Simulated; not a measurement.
**Relative energy of two isomers of CH5FGaSi**

Structure I is `[CH3][Ga][SiH2]F`, a doublet and structure II is `C[SiH2][Ga][F]`, a doublet. Both are isolated molecules in the gas phase, relaxed with B3LYP/6-31G*; the shapes shown needn't be the lowest conformers.

I (Å):

```xyz
9

C     1.6094   -1.0683   -0.6164
F     1.3136    2.9932    1.1620
Ga   -0.0120    0.1067   -0.4238
Si   -0.0761    2.3646    0.5867
H     1.3721   -2.0200   -1.0983
H     2.0306   -1.2618    0.3778
H     2.3648   -0.5404   -1.2112
H    -0.6064    3.3092   -0.4419
H    -1.0564    2.3315    1.7134
```

II (Å):

```yaml
atoms:
  - { symbol: C, position_ang: [-1.2743, -0.1559, -1.1512] }
  - { symbol: F, position_ang: [0.7561, 0.2294, 2.3520] }
  - { symbol: Ga, position_ang: [1.3762, 1.3442, 1.1005] }
  - { symbol: Si, position_ang: [-0.0186, 1.2603, -1.0585] }
  - { symbol: H, position_ang: [-1.8357, -0.1069, -2.0923] }
  - { symbol: H, position_ang: [-0.7740, -1.1284, -1.1020] }
  - { symbol: H, position_ang: [-1.9875, -0.1011, -0.3226] }
  - { symbol: H, position_ang: [-0.6922, 2.5901, -1.1355] }
  - { symbol: H, position_ang: [0.9664, 1.1889, -2.1765] }
```

Estimate E(II) − E(I) at the level CCSD(T)/def2-SVP + ΔMP2/def2-TZVPP.

Too close to call at this level: CCSD(T)/def2-SVP + ΔMP2/def2-TZVPP gives E(II) − E(I) = −0.007 eV.

The same difference at several levels:

```tsv
level	geometry	E(II) − E(I) (eV)	departure from the last row (eV)	job, with rough time for the two
B3LYP/6-31G*	B3LYP/6-31G*	−0.193	−0.186	optimisation, 75 s
HF/def2-SVP	B3LYP/6-31G*	−0.142	−0.136	part of the CCSD(T) run
MP2/def2-SVP	B3LYP/6-31G*	−0.180	−0.174	part of the CCSD(T) run
CCSD(T)/def2-SVP	B3LYP/6-31G*	−0.218	−0.211	single point
CCSD(T)/def2-SVP + ΔMP2/def2-TZVPP	B3LYP/6-31G*	−0.007		single point, 44 s
```

As drawn, II has 1 C–Si, 1 F–Ga in place of 1 C–Ga, 1 F–Si.

The largest departure from CCSD(T)/def2-SVP + ΔMP2/def2-TZVPP is that of CCSD(T)/def2-SVP, 0.211 eV. Levels run at GFN2-xTB geometries aren't shown. The last row adds to CCSD(T) the change of the MP2 difference between the two basis sets, here +0.211 eV, a large step that makes the value less sure.

With harmonic frequencies from B3LYP/6-31G* (ideal gas, rigid rotor, one conformer each, 298.15 K, 1 atm): on the last row, ΔE + ΔZPE = −0.004 eV. A mode under 50 cm⁻¹ makes harmonic enthalpies and free energies unreliable, so none is given.

Open shells are spin-unrestricted. The correlated steps freeze 16 core orbitals; the filled d shell of Ga is correlated, in a basis made for valence electrons. Programs: an electronic-structure code; the last row on 2 threads of Intel(R) Xeon(R) 6975P-C (Granite Rapids) on a shared host.

Cost: 10 timed runs behind this (inputs of 9 atoms) needed 5.1 s to 1.9 min of wall time each (median 38 s), on 2 threads of Intel Xeon 6975P-C (Granite Rapids). Launch command: `dft run input.yaml --threads 2 --pin off --max-ram 4350MiB --events-out events.jsonl --progress --plain --runs-dir runs`. The machines were shared, and the program was a development build.
